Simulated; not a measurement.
Ac7+, configuration [Hg] 6p2. All-electron calculation, scalar-relativistic Kohn-Sham, BLYP, spin-polarised, spherical densities, finite nucleus; open shells are filled with parallel spins first (spin-orbit coupling, left out, can overturn this in heavy ions); Fermi nuclear charge, rms radius 5.6697 fm. Program: a radial shooting solver on a logarithmic mesh with Libxc functionals.

Unscreened Slater integrals over Kohn-Sham orbitals (cm^-1). They are taken over the spin-up orbitals.

integral    value
F0(6p,6p)  112990
F2(6p,6p)   62635
F0(6p,6s)  120440
G1(6p,6s)   77591
F0(6p,5d)  135100
F2(6p,5d)   49005
G1(6p,5d)   15707
G3(6p,5d)   15058
F0(6p,5p)  138680
F2(6p,5p)   42400
G0(6p,5p)  7738.9
G2(6p,5p)   10749
F0(6s,6s)  130630
F0(6s,5d)  151920
G2(6s,5d)   28270
F0(6s,5p)  156820
G1(6s,5p)   14484
F0(5d,5d)  207640
F2(5d,5d)  110390
F4(5d,5d)   75091
F0(5d,5p)  223810
F2(5d,5p)  116870
G1(5d,5p)  145280
G3(5d,5p)   91547
F0(5p,5p)  245610
F2(5p,5p)  132750

Derived for the open shells (J is the average intra-shell exchange parameter used in DFT+U). 6p: J = F2/5 = 12530 cm^-1.

The calculation behind this needed 0.29 s of wall time on one thread (processor not recorded).
